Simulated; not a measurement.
Reactions of `[CH3][SnH]([OH])[OH]`.

Isolated molecules relaxed with PBE0-D4/def2-TZVP; ΔE leaves out vibrations. CBS: MP2 limit from def2 TZ/QZ plus the TZ coupled-cluster correction, frozen cores. This one scheme is used for every species, atoms too. DFT in def2-TZVPP. B3LYP here is the variant with VWN-RPA as its local correlation; programs differ in this. Open shells (•) are unrestricted, without spin–orbit coupling. Spin–orbit coupling would lower the free atoms: a little for C, O; strongly for Sn. Elements past krypton have def2 core potentials. Bonds to Br, Sn are less sure, by a few kJ/mol each and by 10 to 20 or more in all where they break to atoms, as the def2 sets lack core-valence functions. Scalar relativity is left out up to krypton. Each species was taken in one conformer, which may not be the lowest.

| reaction | B3LYP-D4 (kJ/mol) | r2SCAN-D4 (kJ/mol) | CCSD(T)/CBS(def2) (kJ/mol) |
| --- | --- | --- | --- |
| `[CH3][SnH]([OH])[OH]` → C• + 6 H• + 2 O• + Sn• | 3367 | 3383 | 3426 |
| `[CH3][SnH]([OH])[OH]` → CH₄ + `[OH][Sn][OH]` | -86 | -67 | -58 |
| `[CH3][SnH]([OH])[OH]` + CH₃OH → `C[O][SnH]([OH])[OH]` + CH₄ | -45 | -46 | -41 |
| `[CH3][SnH]([OH])[OH]` + HCl → `[OH][SnH]([OH])[Cl]` + CH₄ | -115 | -118 | -108 |
| `[CH3][SnH]([OH])[OH]` + H₂S → `[CH3][SnH]([OH])[SH]` + H₂O | -39 | -39 | -41 |
| `[CH3][SnH]([OH])[OH]` + HBr → `[CH3][SnH]([OH])[Br]` + H₂O | -86 | -86 | -89 |
| `[CH3][SnH]([OH])[OH]` + NH₃ → `[CH3][SnH]([NH2])[OH]` + H₂O | 33 | 35 | 28 |
| `[CH3][SnH]([OH])[OH]` + `[OH][Sn]([OH])([OH])[OH]` → `[CH3][Sn]([OH])([OH])[OH]` + `[OH][SnH]([OH])[OH]` | -14 | -14 | -13 |
| `[CH3][SnH]([OH])[OH]` + `CBC=S` → `CB(C)C=S` + `[OH][SnH2][OH]` | -16 | -13 | -9 |
| `[CH3][SnH]([OH])[OH]` + CH₃OH → `C[O][SnH]([CH3])[OH]` + H₂O | 6 | 7 | 3 |

Largest T1 diagnostic: 0.019, for `CBC=S`.

Wall times of runs on species here (2 to 13 atoms): PBE0-D4/def2-TZVPP single point (21 runs), 0.2 to 47 s each on 2 to 4 threads, plus one NVIDIA H100 GPU for one of the runs; CCSD(T)/def2-TZVPP single point (21 runs), 0.25 s to 8.4 min each on 2 to 4 threads, plus one NVIDIA H100 GPU for one of the runs. They ran on various AMD EPYC, Arm Neoverse and Intel Xeon processors (where recorded). Some hosts and some GPUs were shared with other jobs. The program was a development build.
